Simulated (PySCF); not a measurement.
## Electron correlation in Rn²⁺ (radon, charge +2)

[Xe] 4f14 5d10 6s2 6p4, high-spin 3P determinant. All numbers are calculated (PySCF 2.14, scalar relativity through the core potential, in aug-cc-pV5Z-PP with ECP60MDF (8s8p6d4f3g2h, 139 functions)). Frozen: 5s2 5p6 5d10; 6 electrons correlated.

MP2 pair energies summed by pair of shells (mhartree):

```csv
pair,energy,share (%)
6p-6p,-43.41,46.5
6s-6p,-42.53,45.6
6s-6s,-7.32,7.8
```

Total MP2 correlation energy: -93.25 mhartree.

Same-spin part -19.18 and opposite-spin part -74.07 mhartree; SCS-MP2 scales them by 1/3 and 6/5 to -95.28 mhartree.

Spin-orbit coupling is strong in this species, so the high-spin LS determinant is a model state.
